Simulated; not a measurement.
U I, 92 electrons, occupied as [Rn] 5f3 6d1 7s2.

Calculated with a radial shooting solver on a logarithmic mesh with Libxc functionals: scalar-relativistic Kohn-Sham, BLYP, spin-polarised, spherical densities, finite nucleus; open shells are filled with parallel spins first (spin-orbit coupling, left out, can overturn this in heavy ions); Fermi nuclear charge, rms radius 5.8571 fm.

Energy parts (eV):
| part | energy |
|---|---|
| total | -760903.80 |
| kinetic | 893606.40 |
| electron-nucleus | -1924935.80 |
| Hartree | 283293.74 |
| exchange-correlation | -12868.14 |

Orbitals (lengths in bohr, moments of r in powers of bohr; <r^-3> diverges for s and p1/2):
| orbital | occ. | eigenvalue (eV) | <r^-3> |
|---|---|---|---|
| 1s down | 1 | -115928.8 | - |
| 1s up | 1 | -115928.8 | - |
| 2s up | 1 | -21678.72 | - |
| 2s down | 1 | -21678.70 | - |
| 2p up | 3 | -18025.41 | 47500 |
| 2p down | 3 | -18025.40 | 47500 |
| 3s up | 1 | -5473.521 | - |
| 3s down | 1 | -5473.265 | - |
| 3p up | 3 | -4458.702 | 11520 |
| 3p down | 3 | -4458.436 | 11520 |
| 3d up | 5 | -3574.571 | 1281 |
| 3d down | 5 | -3574.359 | 1281 |
| 4s up | 1 | -1394.150 | - |
| 4s down | 1 | -1393.969 | - |
| 4p up | 3 | -1062.420 | 3028 |
| 4p down | 3 | -1062.268 | 3027 |
| 4d up | 5 | -727.4505 | 306.7 |
| 4d down | 5 | -727.2849 | 306.7 |
| 4f up | 7 | -372.4000 | 68.45 |
| 4f down | 7 | -372.1429 | 68.45 |
| 5s up | 1 | -309.7356 | - |
| 5s down | 1 | -308.8457 | - |
| 5p up | 3 | -207.2731 | 713.8 |
| 5p down | 3 | -206.0925 | 717.5 |
| 5d up | 5 | -99.1818 | 58.67 |
| 5d down | 5 | -97.6880 | 59.08 |
| 6s up | 1 | -48.1870 | - |
| 6s down | 1 | -46.4678 | - |
| 6p up | 3 | -23.5574 | 115.2 |
| 6p down | 3 | -22.0801 | 112.7 |
| 7s up | 1 | -4.2591 | - |
| 7s down | 1 | -3.7877 | - |
| 5f up | 3 | -3.6956 | 5.421 |
| 6d up | 1 | -2.4472 | 3.765 |
| 5f down | 0 | -2.0721 | 5.304 |
| 6d down | 0 | -1.6939 | 3.174 |

The highest occupied level is 6d up at -2.447 eV. For comparison, the ionisation energy in NIST's Atomic Spectra Database is 6.194 eV (measured). In exact Kohn-Sham theory the highest level is minus the ionisation energy, but local and semilocal functionals leave it too shallow, through self-interaction and a potential that decays too fast; potentials with the right tail come closer. The density falls to 0.001 e/bohr^3 at r = 5.36 bohr. Summed over all electrons, <r^2> = 104.9 bohr^2, which gives a Langevin (diamagnetic) susceptibility term of -83.1 x 10^-6 cm^3/mol. The electron density at the nucleus is 6.769e+06 e/bohr^3 (large components only). The spin density at the nucleus is 0.27 e/bohr^3 (1s 0.04, 2s -0.92, 3s -5.55, 4s 5.68, 5s -25.64, 6s 11.31, 7s 15.36). Spin moment in Bohr magnetons: 4.

Timing: the run behind this took 0.38 s on one thread (processor not recorded).
